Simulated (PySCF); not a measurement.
**Successive ionisation energies of fermium**

Calculated with PySCF 2.14, two-component X2C-1e (Gaussian nucleus, no Breit or QED terms), each ion in its own even-tempered basis; GMP2 freezes the deep shells of the larger ions and drops the highest virtual spinors; eV.

```tsv
ion	configuration	GHF (screened spin-orbit)	GMP2 (screened spin-orbit)	NIST	kind
Fm⁵⁴⁺	[Kr] 4d10	3401.7	3402.1	3403 ± 5	theoretical
Fm⁵⁵⁺	[Kr] 4d9	3480.1	3480.6	3480 ± 5	theoretical
Fm⁵⁶⁺	[Kr] 4d8	3560.4	3560.7	3561 ± 5	theoretical
Fm⁵⁷⁺	[Kr] 4d7	3645.9	3645.8	3647 ± 6	theoretical
Fm⁵⁸⁺	[Kr] 4d6	3728.8	3728.4	3730 ± 6	theoretical
Fm⁵⁹⁺	[Kr] 4d5	3807.7	3807.4	3810 ± 7	theoretical
Fm⁶⁰⁺	[Kr] 4d4	3988.1	3988.6	3986 ± 10	theoretical
Fm⁶¹⁺	[Kr] 4d3	4070.2	4070.6	4070 ± 12	theoretical
Fm⁶²⁺	[Kr] 4d2	4159.6	4159.6	4160 ± 15	theoretical
Fm⁶³⁺	[Kr] 4d1	4243.8	4243.6	4245 ± 19	theoretical
Fm⁶⁴⁺	[Kr]	4577.8	4579.3	4586 ± 24	theoretical
Fm⁶⁵⁺	[Ar] 3d10 4s2 4p5	4657.2	4658.5	4670 ± 30	theoretical
```
